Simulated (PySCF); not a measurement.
Computed structure and properties of [NoOCl]−

System: [NoOCl]− (singlet); start: template (Cs). Method: PySCF 2.14.0, RKS PBE0, No Stuttgart RSC 1997 with ECP60, O def2-SVP, Cl def2-SVP; non-relativistic Hamiltonian with scalar-relativistic core potentials where named; density fitting; no spin-orbit coupling.

Input of the relaxation:

```python
mol = gto.M(atom='''
No     0.19145     0.00000    -0.16607
O      1.93275     0.00000     0.61323
Cl    -2.30255     0.00000     0.95003''',
    basis={'No': 'Stuttgart RSC 1997', 'O': 'def2-SVP', 'Cl': 'def2-SVP'},
    ecp={'No': 'Stuttgart RSC 1997'},
    charge=-1, spin=0)
mf = dft.RKS(mol, xc='PBE0')
mf.grids.atom_grid = (50, 194)  # f atoms: unpruned, at least (60, 302)
mf = mf.density_fit()  # fitting sets: No AutoAux, O def2-universal-JKFIT, Cl def2-universal-JKFIT
mf.conv_tol = 1e-08; mf.max_cycle = 55
mf.kernel(dm0)  # dm0: converged density of the start geometry
# quasi-Newton relaxation in Cartesian coordinates to a largest gradient under 0.00045 Eh/bohr, steps kept in the point group
```

Run from Python with OMP_NUM_THREADS=2; the lines above give its settings. Where DIIS fails, smearing, a level shift and second-order steps follow.
It took 42 s on 2 threads of Arm Neoverse V1, with other jobs on the host, from the converged density of the start.

Course of the relaxation:

```tsv
step	energy above end (eV)	largest force component within the symmetry (eV/Å)
0	0.1054	1.397
1	0.0256	0.255
2	0.0119	0.293
3	0.0026	0.240
4	0.0003	0.086
5	0.0001	0.027
6	0.0000	0.005
```

Relaxed geometry (Cs):

```xyz
3

No    0.1591    0.0000   -0.3156
O     1.8176    0.0000    0.7183
Cl   -2.1550    0.0000    0.9945
```

```json
{"contact": "No1–O2 (O)", "Å": "1.954"}
{"contact": "No1–Cl3 (Cl)", "Å": "2.659"}
```

On the finer grid (75, 302):

| Quantity | Value |
| --- | --- |
| HOMO | -0.02 eV |
| LUMO | 1.41 eV |
| Dipole about the centre of mass | 7.29 D |
| Set of Mulliken populations of No1 outside the core potential | s 4.52, p 12.14, d 11.15, f 13.90 |
| D3(BJ) dispersion energy (not in the energies) | -0.047 eV |

| atom | Mulliken (e) | Löwdin (e) | spin (e) |
| --- | --- | --- | --- |
| No1 | 0.29 | -0.08 | 0.00 |
| O2 | -0.69 | -0.54 | 0.00 |
| Cl3 | -0.60 | -0.39 | 0.00 |

The gap is small, and the closed shell wasn't tested for a lower spin-broken solution.

On the grid (50, 194), as all that follows. Harmonic modes: a minimum; lowest 121 cm⁻¹ (negative: unstable), highest 622 cm⁻¹, zero-point energy 0.060 eV.

Rigid scan of O along the line from its metal:

| distance to O2 (Å) | energy (eV) |
| --- | --- |
| 1.65 | 1.600 |
| 1.75 | 0.596 |
| 1.85 | 0.126 |
| 1.95 | 0.000 |
| 2.05 | 0.091 |
| 2.15 | 0.314 |
| 2.25 | 0.612 |
| 2.40 | 1.122 |

Taking off one Cl (charge -1, singlet; the rest: singlet) in vacuum, both parts rigid, costs 2.77 eV; the small basis without counterpoise inflates it.

Rigid scan of Cl along the line from its metal:

```
distance to Cl3 (Å)  energy (eV)
               2.36        0.380
               2.46        0.147
               2.56        0.032
               2.66        0.000
               2.76        0.025
               2.86        0.088
               3.06        0.280
               3.36        0.624
               3.76        1.060
               4.26        1.474
```

One start shape was tried, so this needn't be the lowest isomer.

No other spin state of this charge was computed.
